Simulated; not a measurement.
Reaction (ligand exchange at the In–C bond): `C[O][In]([CH3])[CH](C)C` + H–F → `C[O][In]([CH3])[F]` + `CCC`

Isolated molecules relaxed with PBE0-D4/def2-TZVP; ΔE leaves out vibrations. CBS: MP2 limit from def2 TZ/QZ plus the TZ coupled-cluster correction, frozen cores. This one scheme is used for every species. Functionals use def2-TZVPP. Elements past krypton have def2 core potentials. For In outer-core shells are correlated without core-valence functions, which leaves a few kJ/mol of doubt a bond. One conformer a species, not always the lowest.

Question: Is it downhill or uphill in electronic energy at CCSD(T)/CBS, and by how much? (Best estimate.)

Answer: Computed: Downhill: ΔE = -1.04 eV.

Question: What do these levels give: r2SCANh-D4, BHLYP, CAM-B3LYP, RPA@PBE/def2-TZVPP, MP2/def2-TZVPP, MP2/def2-QZVPP? (An estimate is asked.)

Answer: Computed: r2SCANh-D4 -1.17, BHLYP -1.35, CAM-B3LYP -1.34, RPA@PBE/def2-TZVPP -1.00, MP2/def2-TZVPP -0.93, MP2/def2-QZVPP -0.95 eV.

Largest T1 diagnostic among the species: 0.016.

Leaving LDA and LC-ωPBE aside and taking each functional with its dispersion term where it has one, the values, not all of them listed here, spread over 0.22 eV, from B97M-V to revPBE-D4. LDA lies +0.20 eV from PBE without D4. In def2-TZVPP, CCSD(T) changes the Hartree–Fock value by +0.49 eV (the triples alone add +0.05 eV) and MP2 changes it by +0.57 eV. The D4 term adds +0.16 eV with B3LYP and +0.09 eV with PBE0; it sums over pairs of atoms, weighted by their polarisabilities, and B3LYP, whose exchange is more repulsive, gets the larger term.

B3LYP here is the variant with VWN-RPA as its local correlation; programs differ in this.

Wall-clock times of runs on species here (2 to 11 atoms): CCSD(T)/def2-QZVPP single point, 0.75 s on 2 threads; PBE0-D4/def2-TZVP vibrational analysis (3 runs), 1.2 s to 2.9 min each on 2 to 4 threads. The processor was Arm Neoverse V2 (where recorded). Some hosts were shared, and the program was a development build.
